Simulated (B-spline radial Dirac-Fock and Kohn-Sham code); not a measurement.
## No³⁺: N5-O23O23 lines in intermediate coupling

System: No³⁺ in the configuration 1s2 2s2 2p6 3s2 3p6 3d10 4s2 4p6 4d10 4f14 5s2 5p6 5d10 5f13 6s2 6p6, inside a Watson sphere of charge -3 and radius 2 Å (a model of the Madelung potential; inside it an electron's potential energy is raised by 21.6 eV).

Input file task.json (cfg lists n, l and occupation; rrms is the nuclear radius in fm):

```json
{"items": [{
  "Z": 102,
  "q": 3,
  "cfg": [[1, 0, 2], [2, 0, 2], [2, 1, 6], [3, 0, 2], [3, 1, 6], [3, 2, 10], [4, 0, 2], [4, 1, 6], [4, 2, 10], [4, 3, 14], [5, 0, 2], [5, 1, 6], [5, 2, 10], [5, 3, 13], [6, 0, 2], [6, 1, 6]],
  "A": 259,
  "rrms": 5.8989,
  "watson": [-3, 2.0],
  "do": ["binding", "quiet", "double"]
}]}
```

Run with: `python xray_run.py task.json out`

The computed values come from a radial atomic solver: Dirac-Fock (average of configuration) total-energy differences with a finite nucleus, the Breit interaction including its frequency dependence, and self-energy and vacuum-polarisation corrections. The two-hole levels come from diagonalising the Coulomb interaction among the jj configurations; intensities are independent-particle Coulomb rates. Kinetic energies are from the vacuum level. The model has no electron correlation. Open outer shells are spectators and are not coupled to the holes.

```tsv
kinetic energy (eV)	J	leading jj holes (weight)	leading LS term (weight)	intensity (%)
220.5	0	O2O2 (1.00)	³P0 (0.64)	7.9
331.6	2	O2O3 (1.00)	¹D2 (0.69)	68.4
334.8	1	O2O3 (1.00)	³P1 (1.00)	3.0
436.7	0	O3O3 (1.00)	¹S0 (0.64)	2.1
443.1	2	O3O3 (1.00)	³P2 (0.69)	18.6
```

The strongest line, by its leading LS label ¹D2, lies at 331.6 eV. The mean weight of the leading component is 1.00 in jj and 0.73 in LS coupling, so jj labels describe these levels better.
